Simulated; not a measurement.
# Competing steps

Reactants: CH₆OSi ([CH3][O][SiH3]) + H₂S (brackets give SMILES or just the links). Saddle points were found for several chosen steps; others may exist. Gas-phase electronic energies, without zero-point energy, by CCSD(T) at an estimated basis limit (MP2 extrapolated from triple and quadruple zeta, plus CCSD(T) − MP2 in triple zeta); the program, def2-TZVPP and QZVPP, frozen cores, on PBE0-D4/def2-TZVP structures. Extrapolation: Hartree–Fock as exp(−7.88 √X), correlation as X^−2.97. No counterpoise correction.

Q: Rank the steps by the energy of their saddle points, lowest first, and give each saddle's height above the lowest. (An estimate is asked for; the value comes from the calculation.)
A. four-centre ligand exchange, to CH₆OSSi ([CH3][O][SiH2][SH]) + H₂ (breaks or loosens H–S, H–Si; forms H–H, S–Si)
B. four-centre ligand exchange, to SiH₄S ([SiH3][SH]) + CH₄O ([CH3][OH]) (breaks or loosens H–S, O–Si; forms H–O, S–Si)

A: By the calculation: B (0.000 eV), A (0.709 eV). Heights count from the lowest.

The lowest of these saddles lies at 1.161 eV relative to the separated reactants.

Q: Does the lowest of these saddles lead to the lowest end structure (the products still in contact)? (Judge from chemistry; the calculation decides.)

A: By the calculation: No: the step over a higher saddle ends lower. Relative to the separated reactants, the ends lie at 0.175 (SiH₄S ([SiH3][SH]) + CH₄O ([CH3][OH])); -0.506 (CH₆OSSi ([CH3][O][SiH2][SH]) + H₂) eV.

No T1 diagnostic of these runs exceeds 0.013.

For scale, one of the runs: CCSD(T)/def2-TZVPP, 258 basis functions, launched by `dft run in.yaml --threads 4 --pin off --events-out ev --progress --plain --max-ram 9574MiB`. Hardware: 4 CPU threads of an Intel Xeon, shared host. Wall time 2.7 min; peak host memory 5.7 GiB.
